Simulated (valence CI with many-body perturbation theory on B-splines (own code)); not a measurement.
**Sensitivity of CI+MBPT for Fl75+**

Computed by relativistic CI+MBPT: three valence electrons over a frozen Dirac-Fock core [Kr], a basis of 6 s, 6 p, 5 d, 5 f, 1 g functions for each j, with the one-electron correlation potential Σ1 (screened to all orders), the two-electron term Σ2, the three-electron term Σ3, Breit, model QED; selected single and double excitations, second order for the rest, scaled by the run's own slope (own B-spline code, finite nucleus).

No measured spectrum was set against this ion. As an estimate, large intervals hold to a few tenths of a per cent, small ones and those within an open d or f shell to about a per cent. The list stops below the first excitations out of the core. Only levels of the ground parity were solved; by the run's estimate the other parity begins above the list, which can be wrong where configurations are misplaced. The start configuration was taken from a lighter ion of the sequence.

The reference run has the lowest level (4d3/2^3) J=3/2 and an ionisation energy of 5985.26 eV. Its largest variational space holds 2165 state functions.

Levels are named by their leading jj configuration (3d3/2^4 stands for four electrons in 3d with j = 3/2), which in mixed levels can hold well under half, so a name can repeat and another be missing. Letters in brackets count levels of one name in rising energy.

Changed runs:
A. size limit of the variational space 10000 → 1500; second order for the rest on → off
B. hole-hole ladder in Σ2 on → off
C. Davidson tolerance 2e-05 → 0.0003; three-electron term on → off
D. Davidson iteration limit 60 → 1 (bad on purpose)

Excitation energies of the reference run in cm⁻¹, and shifts in cm⁻¹:

```csv
Level,Reference,A,B,C,D
(4d3/2^2 4d5/2) J=5/2 [a],1359610,+4.1,-2376,-21,+0.4
(4d3/2^2 4d5/2) J=3/2,1389900,+1.8,-1628,-429,+7.8
(4d3/2^2 4d5/2) J=9/2,1417720,-0.9,-3654,-17,+2.4
(4d3/2^2 4d5/2) J=1/2,1423150,-1.3,-552,-408,-8.6
(4d3/2^2 4d5/2) J=7/2,1423160,+4.5,-2444,+277,+7.2
(4d3/2^2 4d5/2) J=5/2 [b],1566960,+7.8,+1982,+497,+12
Ionisation energy (eV),5985.26,-0.0002,-0.49,+0.042,-0.0011
```

Run D: The Davidson iterations stopped at their limit.

Timing: 5 timed runs behind this (1 unconverged or failed) lasted 46 to 49 s of wall time each (median 49 s), on one thread of Arm Neoverse N1. The hosts were shared with other jobs, which can slow a run.
